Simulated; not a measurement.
## Cost against result

Saddle point of CH7Cl3Si2, closed shell (CH₆Cl₂Si₂ ([CH3][Si]([SiH3])([Cl])[Cl]) + HCl → CH₄Cl₂Si ([CH3][SiH]([Cl])[Cl]) + SiH₃Cl ([SiH3][Cl]); bonds formed: Si1–H6, Si2–Cl7; bonds broken: Si1–Si2, H6–Cl7), PBE0-D4/def2-TZVP structure:

```json
{"atom": "Si1", "x (Å)": "-0.8684", "y (Å)": "0.1838", "z (Å)": "-0.1439"}
{"atom": "Si2", "x (Å)": "0.7499", "y (Å)": "-1.4573", "z (Å)": "1.1500"}
{"atom": "Cl3", "x (Å)": "-1.8851", "y (Å)": "-1.2719", "z (Å)": "-1.1415"}
{"atom": "Cl4", "x (Å)": "-1.9030", "y (Å)": "0.8209", "z (Å)": "1.4897"}
{"atom": "C5", "x (Å)": "-0.4554", "y (Å)": "1.5883", "z (Å)": "-1.2626"}
{"atom": "H6", "x (Å)": "0.8056", "y (Å)": "-0.1270", "z (Å)": "0.1280"}
{"atom": "Cl7", "x (Å)": "2.5541", "y (Å)": "0.0921", "z (Å)": "-0.0189"}
{"atom": "H8", "x (Å)": "1.3626", "y (Å)": "-2.5302", "z (Å)": "0.3502"}
{"atom": "H9", "x (Å)": "1.3760", "y (Å)": "-0.9796", "z (Å)": "2.3930"}
{"atom": "H10", "x (Å)": "-0.6275", "y (Å)": "-1.9206", "z (Å)": "1.5131"}
{"atom": "H11", "x (Å)": "0.1408", "y (Å)": "1.2260", "z (Å)": "-2.1021"}
{"atom": "H12", "x (Å)": "0.1275", "y (Å)": "2.3343", "z (Å)": "-0.7197"}
{"atom": "H13", "x (Å)": "-1.3772", "y (Å)": "2.0413", "z (Å)": "-1.6353"}
```

Barriers are electronic and count from the start structure reached by relaxing down the imaginary mode.

Program: an electronic-structure code. Basis: as named in each row. Cores are frozen in the correlated methods. B3LYP uses VWN-RPA correlation. Extrapolation: Hartree–Fock as exp(−7.88 √X), correlation as X^−2.97.

Times are rough, for one single point on 4 threads of a shared host (AMD EPYC 7R13), with one NVIDIA H100 (or a share of it) where marked.

The estimate by CCSD(T) at an estimated basis limit (MP2 extrapolated from triple and quadruple zeta, plus CCSD(T) − MP2 in triple zeta) is 164.6 kJ/mol.

```csv
method,basis,time (s),barrier (kJ/mol),method less estimate
HF,STO-3G,under 1,379.6,215.0
SPW92,def2-SVP,1,119.9,-44.8
PBE-D4,STO-3G,1,224.8,60.1
B3LYP-D4,6-31G,2,203.7,39.0
PBE-D4,def2-SVP,2,143.7,-20.9
SPW92,def2-TZVPP,2 (H100),108.8,-55.8
PBE-D4,def2-TZVPP,2 (H100),132.3,-32.3
BLYP-D4,def2-TZVPP,3 (H100),143.3,-21.4
PBE0-D4,def2-TZVPP,3 (H100),149.9,-14.7
B3LYP-D4,def2-TZVPP,3 (H100),157.2,-7.4
wB97X-V,def2-TZVPP,3 (H100),171.8,7.2
PBE0-D4,def2-SVP,3,163.5,-1.1
CAM-B3LYP-D4,def2-TZVPP,4 (H100),169.6,5.0
BHLYP-D4,def2-TZVPP,4 (H100),176.5,11.9
r2SCAN-D4,def2-TZVPP,4 (H100),139.2,-25.5
r2SCAN0-D4,def2-TZVPP,4 (H100),152.6,-12.0
PBE-QIDH,def2-TZVPP,4 (H100),162.7,-2.0
wB97M-V,def2-TZVPP,4 (H100),160.8,-3.8
B97M-V,def2-TZVPP,4 (H100),157.5,-7.1
B2PLYP,def2-TZVPP,4 (H100),166.7,2.1
RPA on PBE,def2-TZVPP,4 (H100),175.6,10.9
MP2,def2-QZVPP,6 (H100),156.7,-8.0
CCSD(T),def2-TZVPP,10 (H100),174.7,10.1
wB97M-V,def2-SVP,11,174.3,9.7
CCSD(T),def2-SVP,20,207.2,42.6
```

All methods are single points on the PBE0-D4 structures.

The T1 diagnostic stays at or below 0.012.

Labels in which every atom is bracketed show which atoms are joined, not bond orders.
